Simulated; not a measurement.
Someone proposes this structure and relaxes it. [Al(OH)4]− (intended: SMILES [OH][Al-]([OH])([OH])[OH]), torsions set: O2-Al1-O4-H5 = 120 deg, O2-Al1-O6-H7 = 0 deg.

```xyz
9

Al    -0.0675    -0.0475     0.0737
O      1.5261    -0.4576    -0.5257
H      1.7025    -0.4636    -1.4563
O      0.0925     0.1316     1.8038
H     -0.1270     0.9720     2.1804
O     -0.5921     1.4075    -0.7459
H     -0.0082     1.7988    -1.3827
O     -1.2726    -1.2774    -0.2368
H     -1.2538    -2.0642     0.2895
```
Charge -1, spin multiplicity 1.

Describe the outcome of relaxing it with PBE0/def2-TZVPD, restricted.

After 18 energy evaluations the energy has fallen by 16.71 kJ/mol and the intended bonds are there. The end point (S4): minimum. The set torsions now read 96, 22°.

Final geometry:
```xyz
9

Al     0.0000    -0.0001     0.0000
O      1.5623    -0.1404    -0.8238
H      1.7648    -1.0476    -1.0518
O      0.0252     0.0374     1.7712
H      0.0067     0.9327     2.1088
O     -0.6762     1.5571    -0.5072
H     -0.2912     1.8621    -1.3286
O     -0.9114    -1.4543    -0.4401
H     -1.4802    -1.7473     0.2716
```

Bonds are judged by distance (1.2 times the sum of covalent radii, 1.32 for bridging hydrogen, 1.5 where pieces are held stiffly; atoms across a flat four-ring of two O, N, S or halogen bridges, and doubly bridged s-block atoms, are not joined).
